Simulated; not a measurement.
All-electron atom: Cf XXVI in [Xe] 4f14 5d4.75 5f0.25 (fractional occupations, a model configuration).

Calculated with a radial shooting solver on a logarithmic mesh with Libxc functionals: Dirac Kohn-Sham, AM05, spin-unpolarised, spherical densities, finite nucleus; open shells fill j = l - 1/2 first; Fermi nuclear charge, rms radius 5.84 fm (estimated from 0.836 A^(1/3) + 0.57 fm).

Energy parts (eV):
total: -893163.43
kinetic: 1135033.23
electron-nucleus: -2296505.82
Hartree: 281857.36
exchange-correlation: -13548.20

Orbitals (lengths in bohr, moments of r in powers of bohr; <r^-3> diverges for s and p1/2; r(90%) holds 90 % of the orbital's charge):
orbital  occ.  eigenvalue (eV)       <r^4>      <r^2>  <r^-3>  r(90%)
1s1/2       2        -135659.6   1.395e-07  0.0002184       -  0.0231
2s1/2       2        -26486.48  0.00001827   0.003180       -  0.0814
2p1/2       2        -25658.12  0.00001019   0.002153       -  0.0701
2p3/2       4        -20398.19  0.00002158   0.003310   44540  0.0848
3s1/2       2        -7289.519   0.0006471    0.02061       -   0.198
3p1/2       2        -6903.181   0.0005402    0.01835       -   0.190
3p3/2       4        -5669.677   0.0009298    0.02437   11380   0.217
3d3/2       4        -5057.315   0.0005776    0.01812    2040   0.193
3d5/2       6        -4816.295   0.0006717    0.01971    1509   0.201
4s1/2       2        -2376.033     0.01255    0.09372       -   0.412
4p1/2       2        -2196.859     0.01250    0.09246       -   0.413
4p3/2       4        -1861.615     0.02015     0.1180    3145   0.465
4d3/2       4        -1576.871     0.02010     0.1148   538.8   0.467
4d5/2       6        -1516.252     0.02278     0.1225   387.3   0.481
4f5/2       6        -1141.686     0.02084     0.1103   100.4   0.473
4f7/2       8        -1124.833     0.02208     0.1138   93.17   0.480
5s1/2       2        -986.8535      0.1781     0.3609       -   0.796
5p1/2       2        -910.7551      0.1975     0.3782       -   0.819
5p3/2       4        -813.6952      0.2937     0.4630   933.1   0.903
5d3/2       4        -696.6035      0.3678     0.5130   150.0   0.959
5d5/2    0.75        -679.8247      0.4046     0.5387   108.6   0.981
5f5/2    0.25        -537.8374      0.5876     0.6379   24.75    1.08
5f7/2       0        -533.6962      0.6090     0.6499   23.14    1.09
6s1/2       0        -533.3502       1.573      1.089       -    1.36
6p1/2       0        -498.9217       1.804      1.164       -    1.41
6p3/2       0        -460.2561       2.465      1.363   381.3    1.53

The highest occupied level is 5f5/2 at -537.84 eV. Summed over all electrons, <r^2> = 9.947 bohr^2, which gives a Langevin (diamagnetic) susceptibility term of -7.88 x 10^-6 cm^3/mol. The electron density at the nucleus is 1.024e+07 e/bohr^3.

Time and hardware: the run behind this needed 0.23 s of wall time on one thread (processor not recorded).
